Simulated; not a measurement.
Reactions of C2H7BOSe (`COB(C)[SeH]`).

Program: an electronic-structure code. Geometries: PBE0-D4/def2-TZVP. ΔE: electronic, gas phase. CCSD(T)/CBS is the MP2 limit (def2-TZVPP, def2-QZVPP) plus CCSD(T) − MP2 in def2-TZVPP, frozen cores. This one scheme is used for every species. def2 core potentials past Kr. For Ga, In, Se, Sn, Ta outer-core shells are correlated without core-valence functions, which leaves a few kJ/mol of doubt a bond. Scalar relativity is left out up to krypton. Each species was taken in one conformer, which may not be the lowest. Close contacts that the SMILES don't draw, and that count in the energies: Se···Al 2.72 Å in `[OH][AlH][CH2][SeH]`.

(1) Order these by ΔE at CCSD(T)/CBS, lowest first. (An estimate is asked.)
A. `COB(C)[SeH]` + `NCF` → `NC(F)[SeH]` + `CBOC`
B. `COB(C)[SeH]` + `N=C(O)O` → `CN=C(O)O` + `CB(O)[SeH]`
C. `COB(C)[SeH]` + `[CH3][AlH][OH]` → `[OH][AlH][CH2][SeH]` + `CBOC`
D. `COB(C)[SeH]` + `[F][InH2]` → `[F][InH][SeH]` + `CBOC`
E. `COB(C)[SeH]` + `C[O][GaH][OH]` → `C[O][GaH][SeH]` + `COB(C)O`
F. `COB(C)[SeH]` + `NB(O)O` → `COB(N)O` + `CB(O)[SeH]`
G. `COB(C)[SeH]` + `[NH2][Sn]([F])([F])[SeH]` → `CB([SeH])[SeH]` + `C[O][Sn]([NH2])([F])[F]`
H. `COB(C)[SeH]` + `[OH][Ta]([OH])([OH])([F])[F]` → `CB(O)[SeH]` + `C[O][Ta]([OH])([OH])([F])[F]`

Largest T1 diagnostic: 0.018, for `[OH][Ta]([OH])([OH])([F])[F]`.

Results:

(1) E (-102.6 kJ/mol), D (-46.8 kJ/mol), B (-17.6 kJ/mol), H (-9.0 kJ/mol), F (+6.7 kJ/mol), C (+105.4 kJ/mol), G (+119.8 kJ/mol), A (+129.1 kJ/mol).

Wall-clock times of runs on species here (4 to 12 atoms): PBE0-D4/def2-TZVPP single point (21 runs), 0.9 to 7 s each on 2 to 4 threads, plus one NVIDIA H100 GPU for one of the runs; PBE0-D4/def2-TZVP vibrational analysis (16 runs), 18 s to 2.7 min each on 2 to 4 threads, plus one NVIDIA H100 GPU for 2 of the runs. They ran on various AMD EPYC, Arm Neoverse and Intel Xeon processors (where recorded). Some hosts and some GPUs were shared, and the program was a development build.
